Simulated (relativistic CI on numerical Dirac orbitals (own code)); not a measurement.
**What each ingredient does to the levels of Mt⁶⁴⁺**

Base calculation: Dirac-Coulomb-Breit CI, KLI orbitals optimised for each configuration, model QED, unscaled Slater integrals.

Configurations in the expansion (outside the closed core [Ar] 3d10): 4s2 4p6 4d9, 4s2 4p6 4d8 4f, 4s2 4p5 4d10, 4s2 4p5 4d9 4f, 4s 4p6 4d10, 4s 4p6 4d9 4f, 4s2 4p6 4d8 5s, 4s2 4p6 4d7 4f 5s, 4s2 4p6 4d8 5p, 4s2 4p6 4d8 5d, 4s2 4p5 4d9 5s, 4s2 4p6 4d7 5s2, 4s2 4p6 4d6 4f 5s2, 4s2 4p5 4d7 4f 5s2, 4s 4p6 4d7 4f 5s2. Double excitations out of closed p, d and f shells are left out; levels of such configurations are missing from the list, as are those of other unlisted configurations, and high levels can miss mixing partners.

Variants: (1) P86 correlation estimate; (2) Breit term removed; (3) non-relativistic limit. Shifts of the energy above 4s2 4p6 4d9 2D_5/2, in eV, for the lowest level and the first level of each name with at least 55 % of one term (blank where a level changes its place among those of its configuration and J or its character, or is not in the variant):

```csv
Level,Base,Δ(1),Δ(2),Δ(3)
4s2 4p6 4d9 2D_5/2,0.000,0.000,0.000,0.000
4s2 4p6 4d9 2D_3/2,132.073,-0.002,+1.905,-132.073
4s2 4p6 4d8 4f 4I°_15/2,404.962,+2.535,+3.447,-48.679
4s2 4p6 4d8 4f 4H°_13/2,409.154,+2.535,+3.182,-51.094
4s2 4p5 4d10 2P°_3/2,463.600,+1.032,+2.905,-165.688
4s2 4p6 4d8 4f 4F°_3/2,489.149,+2.522,+2.991,
4s2 4p6 4d8 4f 4I°_11/2,497.038,+2.535,+3.921,
4s2 4p6 4d8 4f 2K°_13/2,500.985,+2.535,+4.389,
4s2 4p6 4d8 4f 2I°_11/2,516.082,+2.535,+3.874,
4s2 4p6 4d8 4f 4I°_13/2,536.932,+2.535,+5.179,
4s2 4p6 4d8 4f 2K°_15/2,541.261,+2.535,+5.709,-176.556
```

At this charge energies of transitions that change n are usually good to better than 1 %, and those within a shell (Δn = 0) to a few per cent.

Ionisation energy from the two ground configurations alone: base 4550.95 eV; P86 correlation estimate 4553.4 eV; Breit term removed 4554.77 eV. The NIST ASD value (theoretical) is 4551 eV.

LS names give the leading component of a level, which can be under half, so a name can repeat, a term be missing and a line seem to break the LS rules.

Run times: 4 timed runs behind this took 2.3 to 3.3 s of wall time each, on one thread of Arm Neoverse N1. The hosts were shared with other jobs, which can slow a run.
